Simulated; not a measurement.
Q: Species: Rn3+. Configuration: [Hg] 6p3 (the NIST ground configuration). Method: Dirac Kohn-Sham, PBEsol, spin-unpolarised, spherical densities, point nucleus; open shells are shared between the two j in proportion to 2j + 1; computed with a radial shooting solver on a logarithmic mesh with Libxc functionals. Some entries of the table are withheld. Estimate them.

orbital  occ.  eigenvalue (Ry)  r(max) (bohr)  <1/r> (bohr^-1)
1s1/2       2        -7236.288       0.009115            109.5
2s1/2       2              (1)        0.05363            27.29
2p1/2       2              (2)        0.03889            27.21
2p3/2       4              (3)        0.04708            21.08
3s1/2       2        -324.9857         0.1510            9.979
3p1/2       2        -302.3333         0.1404              (4)
3p3/2       4        -256.6153         0.1568              (5)
3d3/2       4        -219.9503         0.1212            8.174
3d5/2       6        -210.3803         0.1257            7.829
4s1/2       2        -79.19972         0.3380            4.257
4p1/2       2        -69.23132         0.3348            4.146
4p3/2       4        -57.73174         0.3675            3.589
4d3/2       4        -41.63267            (6)            3.400
4d5/2       6        -39.49100            (7)            3.279
4f5/2       6        -18.46880         0.3185            2.975
4f7/2       8        -17.95112         0.3229            2.929
5s1/2       2        -17.06801            (8)            1.824
5p1/2       2        -13.45479         0.7486            1.707
5p3/2       4        -11.04078         0.8226            1.504
5d3/2       4         -5.86539         0.9199            1.255
5d5/2       6         -5.53649         0.9467            1.210
6s1/2       2         -3.74193          1.617           0.7361
6p1/2       1         -2.80799          1.802           0.6436
6p3/2       2         -2.44988          1.998           0.5745

A: 
(1) 2s1/2 eigenvalue (Ry): -1318.299
(2) 2p1/2 eigenvalue (Ry): -1268.227
(3) 2p3/2 eigenvalue (Ry): -1066.084
(4) 3p1/2 <1/r> (bohr^-1): 9.882
(5) 3p3/2 <1/r> (bohr^-1): 8.271
(6) 4d3/2 r(max) (bohr): 0.3570
(7) 4d5/2 r(max) (bohr): 0.3667
(8) 5s1/2 r(max) (bohr): 0.7203

The calculation behind this took 0.25 s (wall time) on one thread (processor not recorded).
